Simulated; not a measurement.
Reactions of `F[SiH](F)[NH][GeH3]`.

Program: an electronic-structure code. Geometries: PBE0-D4/def2-TZVP. ΔE: electronic, gas phase. CBS: MP2 limit from def2 TZ/QZ plus the TZ coupled-cluster correction, frozen cores. This one scheme is used for every species, atoms too. Functionals use def2-TZVPP. B3LYP here is the variant with VWN-RPA as its local correlation; programs differ in this. No spin–orbit coupling; open shells (•) take unrestricted orbitals. Spin–orbit coupling would lower the free atoms: a little for F, Si; clearly for Ge. For Ge, Se outer-core shells are correlated without core-valence functions, so the limit isn't a true one: a few kJ/mol of doubt a bond, and 10 to 20 or more in all where bonds break to atoms. Scalar relativity is left out up to krypton. Each species was taken in one conformer, which may not be the lowest.

| reaction | B2PLYP (eV) | HF/CBS(def2) (eV) | B3LYP-D4 (eV) | PBE-D4 (eV) |
| --- | --- | --- | --- | --- |
| `F[SiH](F)[NH][GeH3]` + `BBCC` → `CC[BH][GeH3]` + `BN[SiH](F)F` | -1.29 | -1.13 | -1.28 | -1.32 |
| `F[SiH](F)[NH][GeH3]` + `N=C1O[SiH2]1` → `[GeH3]/[N]=C1\O[SiH2]1` + `N[SiH](F)F` | -0.06 | 0.02 | -0.04 | -0.04 |
| `F[SiH](F)[NH][GeH3]` + HCl → `F[SiH](Cl)[NH][GeH3]` + H–F | 0.56 | 0.69 | 0.54 | 0.42 |
| `F[SiH](F)[NH][GeH3]` + `N[SiH](F)Cl` → `F[SiH](Cl)[NH][GeH3]` + `N[SiH](F)F` | -0.01 | 0.00 | 0.00 | -0.01 |
| `F[SiH](F)[NH][GeH3]` + `[OH][GeH2][F]` → `[F][GeH2][O][GeH3]` + `N[SiH](F)F` | -0.27 | -0.34 | -0.25 | -0.20 |
| `F[SiH](F)[NH][GeH3]` + `OBF` → `FB[O][GeH3]` + `N[SiH](F)F` | -0.20 | -0.25 | -0.17 | -0.14 |
| `F[SiH](F)[NH][GeH3]` + H₂Se → `F[SiH](F)[SeH]` + `[NH2][GeH3]` | 0.31 | 0.43 | 0.32 | 0.19 |
| `F[SiH](F)[NH][GeH3]` → 2 F• + Ge• + 5 H• + N• + Si• | 35.60 | 26.24 | 35.82 | 36.02 |
| `F[SiH](F)[NH][GeH3]` + `O[SiH2]O` → `O[SiH2]O[SiH](F)F` + `[NH2][GeH3]` | -0.53 | -0.65 | -0.52 | -0.44 |
| `F[SiH](F)[NH][GeH3]` + `[SH][GeH3]` → `F[SiH](F)[S][GeH3]` + `[NH2][GeH3]` | 0.21 | 0.35 | 0.19 | 0.07 |

Problem. Give the CCSD(T)/CBS values in the same order. (Best estimate.)

Solution. The program gave: -1.32, -0.02, 0.49, -0.01, -0.23, -0.14, 0.31, 36.27, -0.50, 0.19 eV.

Largest T1 diagnostic: 0.017, for `N=C1O[SiH2]1`.

Wall times of runs on species here (2 to 13 atoms): PBE-D4/def2-TZVPP single point (22 runs), 0.2 to 4.1 s each on 2 to 4 threads; B3LYP-D4/def2-TZVPP single point (22 runs), 0.25 to 9.5 s each on 2 to 4 threads; PBE0-D4/def2-TZVP relaxation (22 runs), 0.65 to 96 s each on 2 to 4 threads; CCSD(T)/def2-TZVPP single point (22 runs), 0.25 s to 6.2 min each on 2 to 4 threads, plus one NVIDIA H100 GPU for 2 of the runs. They ran on various AMD EPYC, Arm Neoverse and Intel Xeon processors (where recorded). Some hosts and some GPUs were shared with other jobs. The program was a development build.
